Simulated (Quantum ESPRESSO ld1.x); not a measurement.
Values are calculated unless marked as measured or tabulated.
Task: Es32+, 67 electrons, occupied as [Kr] 4d10 4f14 5s2 5p5 (the NIST ground configuration). Level of theory: scalar-relativistic Kohn-Sham, LDA (Slater exchange, Perdew-Zunger correlation), spin-polarised, spherical densities, point nucleus; open shells are filled with parallel spins first (ld1.x of Quantum ESPRESSO 7.5). Some entries of the table are withheld. Estimate them.

| orbital | occ. | eigenvalue (hartree) | <r^2> (bohr^2) |
|---|---|---|---|
| 1s up | 1 | -5154.10 | 0.0002105 |
| 1s down | 1 | -5154.08 | 0.0002105 |
| 2s up | 1 | -1020.67 | 0.003115 |
| 2s down | 1 | -1020.66 | 0.003115 |
| 2p up | 3 | -829.414 | 0.002917 |
| 2p down | 3 | -829.401 | 0.002917 |
| 3s up | 1 | -289.411 | 0.01997 |
| 3s down | 1 | -289.401 | 0.01997 |
| 3p up | 3 | -237.237 | 0.02213 |
| 3p down | 3 | -237.226 | 0.02213 |
| 3d up | 5 | -197.516 | 0.01853 |
| 3d down | 5 | -197.506 | 0.01853 |
| 4s up | 1 | -101.401 | 0.08970 |
| 4s down | 1 | -101.385 | 0.08968 |
| 4p up | 3 | -84.2622 | 0.1065 |
| 4p down | 3 | -84.2446 | 0.1065 |
| 4d up | 5 | -69.0349 | 0.1137 |
| 4d down | 5 | -69.0155 | 0.1137 |
| 4f up | 7 | -53.6663 | 0.1049 |
| 4f down | 7 | -53.6469 | 0.1048 |
| 5s up | 1 | -46.9188 | 0.3281 |
| 5s down | 1 | -46.8471 | 0.3279 |
| 5p up | 3 | -40.7046 | 0.3940 |
| 5p down | 2 | -40.6281 | 0.3940 |
| 5d up | 0 | -34.6617 | 0.4567 |
| 5d down | 0 | -34.5864 | 0.4570 |
| 6s up | 0 | -27.2047 | (1) |
| 6s down | 0 | -27.1638 | (2) |

Result: 
(1) 6s up <r^2> (bohr^2): 0.9069
(2) 6s down <r^2> (bohr^2): 0.9088

Time and hardware: the run behind this needed 0.98 s of wall time on one thread (processor not recorded).
